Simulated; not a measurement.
Basis-set extrapolation for C₁₂H₂₆, SMILES `CCCCCCCCCCCC` (PBE0-D4/def2-TZVP geometry, frozen core, the Gaussian-basis code of the program). Multiplicity 1, RHF reference.

```tsv
	def2-TZVPP	def2-QZVPP
HF	-469.734219	-469.756260
MP2 correlation	-2.119617	-2.249464
CCSD(T) correlation	-2.340747	not run
```

Energies in hartree. Use E(X) = E(∞) + A·exp(−7.88·√X) for Hartree–Fock and E(X) = E(∞) + B·X^(−2.97) for correlation, with X = 3 and 4, and add CCSD(T) minus MP2 of the smaller set to the MP2 limit.

What is the CCSD(T) energy at the basis-set limit?

HF limit: -469.756260 + (-0.022041) × 0.13774 = -469.75930. MP2 limit: -2.249464 + (-0.129847) × 0.74074 = -2.34565. Higher-order term: -2.340747 − (-2.119617) = -0.22113. Total: -472.32608 hartree, 157.6 kcal/mol below CCSD(T)/def2-TZVPP.

Wall times of runs on this molecule (38 atoms): PBE0-D4/def2-TZVPP single point, 3.1 s; CCSD(T)/def2-TZVPP single point, 6.1 min. They ran on one NVIDIA H100 GPU, with 11 threads of AMD EPYC 7R13. The hosts were shared, and the program was a development build.
